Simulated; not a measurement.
Spin polarisation of the 5f9 shell in Bk2+. Start: [Rn] 5f(up 4.5, down 4.5); electrons of 5f are moved from spin down to spin up, other shells keep equal spins. All-electron calculation, scalar-relativistic Kohn-Sham, PBEsol, spin-polarised, spherical densities, finite nucleus; Fermi nuclear charge, rms radius of each element as measured or else 0.836 A^(1/3) + 0.57 fm. Program: a radial shooting solver on a logarithmic mesh with Libxc functionals.

moment (Bohr magnetons),E - E(0) (eV),e(5f up) (eV),e(5f down) (eV),6p down minus up (eV),6s down minus up (eV)
0,0.000,-17.639,-17.639,0.000,0.000
1,-0.136,-17.900,-17.358,0.379,0.520
2,-0.542,-18.141,-17.057,0.758,1.041
3,-1.220,-18.363,-16.736,1.139,1.564
4,-2.170,-18.565,-16.394,1.523,2.089
5,-3.392,-18.746,-16.030,1.909,2.618

At moment 5 the spin-polarisation energy is -3.392 eV and the 5f exchange splitting 2.716 eV, that is 0.543 eV per Bohr magneton; E = -I m^2/4 would give I = 0.543 eV.

Run times: 6 timed runs behind this needed 0.37 to 0.73 s of wall time each (median 0.43 s), on one thread (processor not recorded).
